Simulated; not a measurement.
Reactions of CH₆ClFOSSi₂, SMILES `CO[SiH](F)S[SiH2]Cl`.

Program: an electronic-structure code. Geometries: PBE0-D4/def2-TZVP. ΔE: electronic, gas phase. CCSD(T)/CBS is the MP2 limit (def2-TZVPP, def2-QZVPP) plus CCSD(T) − MP2 in def2-TZVPP, frozen cores. This one scheme is used for every species. For Ga, Ge outer-core shells are correlated without core-valence functions, which leaves a few kJ/mol of doubt a bond. Scalar relativity is left out up to krypton. Each species was taken in one conformer, which may not be the lowest.

Task: Order these by ΔE at CCSD(T)/CBS, lowest first. (An estimate is asked.)
A. `CO[SiH](F)S[SiH2]Cl` + `C[Si](F)(F)Cl` → `CO[SiH](C)F` + `F[Si](F)(Cl)S[SiH2]Cl`
B. `CO[SiH](F)S[SiH2]Cl` + `C[SiH2]O` → `C[SiH2]O[SiH2]Cl` + `CO[SiH](F)S`
C. `CO[SiH](F)S[SiH2]Cl` + `[OH][Ga]([OH])[F]` → `F[SiH](F)S[SiH2]Cl` + `C[O][Ga]([OH])[OH]`
D. `CO[SiH](F)S[SiH2]Cl` + `NB(N)O` → `CNB(N)O` + `O[SiH](F)S[SiH2]Cl`
E. `CO[SiH](F)S[SiH2]Cl` + `C[O][GeH]([F])[SH]` → `C[O][GeH]([F])[S]C` + `O[SiH](F)S[SiH2]Cl`
F. `CO[SiH](F)S[SiH2]Cl` + `O[SiH3]` → `CO[SiH](F)O[SiH3]` + `S[SiH2]Cl`

Result: F (-68.1 kJ/mol), B (-54.6 kJ/mol), E (-45.4 kJ/mol), D (-19.5 kJ/mol), C (-6.5 kJ/mol), A (+19.1 kJ/mol).

Largest T1 diagnostic: 0.014, for `[OH][Ga]([OH])[F]`.

Wall times of runs on species here: PBE0-D4/def2-TZVP vibrational analysis (10 runs), 22 s to 5.6 min each. They ran on 2 to 4 threads of various Arm Neoverse and Intel Xeon processors (where recorded). Some shared hosts; development build.
